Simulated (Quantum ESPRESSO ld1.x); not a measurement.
The mean radii <r> (bohr) of the occupied orbitals of an atom or ion are listed with their occupations. All-electron calculation, Dirac Kohn-Sham, BLYP, spin-unpolarised, spherical densities, point nucleus. Program: ld1.x of Quantum ESPRESSO 7.5.

orbital     occ.      <r>
1s1/2          2  0.01553
2s1/2          2  0.06465
2p1/2          2  0.05291
2p3/2          4  0.06208
3s1/2          2   0.1675
3p1/2          2   0.1581
3p3/2          4   0.1745
3d3/2          4   0.1513
3d5/2          6   0.1562
4s1/2          2   0.3536
4p1/2          2   0.3514
4p3/2          4   0.3795
4d3/2          4   0.3721
4d5/2          6   0.3801
4f5/2    1.71429   0.3559
4f7/2    2.28571   0.3594

Name the element and its charge. Open shells, if any, are shared by 2j + 1.

Answer. Z = 84, polonium, charge +34: Po34+ in [Kr] 4d10 4f4. The 1s radius gives Z: for a bare nucleus <r> = (2 gamma + 1)/(2Z) with gamma = sqrt(1 - (Z/c)^2), 0.01536 bohr for Z = 84, and screening makes it slightly larger (0.01553 here). The occupations add up to 50, and the charge is Z minus that.

Run time: the calculation behind this needed 1.6 s of wall time on one thread (processor not recorded).
